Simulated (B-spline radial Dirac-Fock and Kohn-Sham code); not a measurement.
**2p3/2 emission of Fr⁺**

System: the Fr⁺ ion, configuration [Xe] 4f14 5d10 6s2 6p6, inside a Watson sphere of charge -1 and radius 1.6 Å (a model of the Madelung potential; inside it an electron's potential energy is raised by 9.0 eV).

Input file task.json (cfg lists n, l and occupation; rrms is the nuclear radius in fm):

```json
{"items": [{
  "Z": 87,
  "q": 1,
  "cfg": [[1, 0, 2], [2, 0, 2], [2, 1, 6], [3, 0, 2], [3, 1, 6], [3, 2, 10], [4, 0, 2], [4, 1, 6], [4, 2, 10], [4, 3, 14], [5, 0, 2], [5, 1, 6], [5, 2, 10], [6, 0, 2], [6, 1, 6]],
  "A": 223,
  "rrms": 5.6951,
  "watson": [-1, 1.6],
  "do": ["binding", "quiet", "decay"],
  "holes": ["K", "L1", "L2", "L3", "M1", "M2", "M3", "M4", "M5", "N1", "N2", "N3", "N4", "N5", "N6", "N7"]
}]}
```

Command: `python xray_run.py task.json out`

Level of theory: independent-particle radiative and Coulomb Auger rates from relativistic LDA hole-state orbitals, with Dirac-Fock energies; an atomic code on a B-spline grid.

```csv
line,multipole,energy (eV),rate (s⁻¹),share (%)
L3-M1,E1,10370.7,1.77e+14,4.24
L3-M2,E2,10703.1,2.19e+12,0.0525
L3-M3,E2,11361.7,1.98e+12,0.0474
L3-M4,E1,11893.4,3.25e+14,7.81
L3-M5,E1,12028.6,2.86e+15,68.7
L3-N1,E1,13868.6,4.48e+13,1.07
L3-N4,E1,14422.0,6.26e+13,1.50
L3-N5,E1,14453.2,5.70e+14,13.7
L3-N7,E2,14774.0,3.66e+12,0.0879
L3-O1,E1,14788.4,1.07e+13,0.258
L3-O4,E1,14964.2,1.04e+13,0.249
L3-O5,E1,14969.2,9.39e+13,2.25
L3-P1,E1,14997.0,1.97e+12,0.0474
```

The listed lines hold 100.0 % of the radiative rate. The radiative width is 2.74 eV in the length form and 2.78 eV in the velocity form; the two differ because the transition energies are not eigenvalue differences of the potential that gave the orbitals.

Values without a named source are computed, but for edge energies of neutral atoms, which are taken from tables.
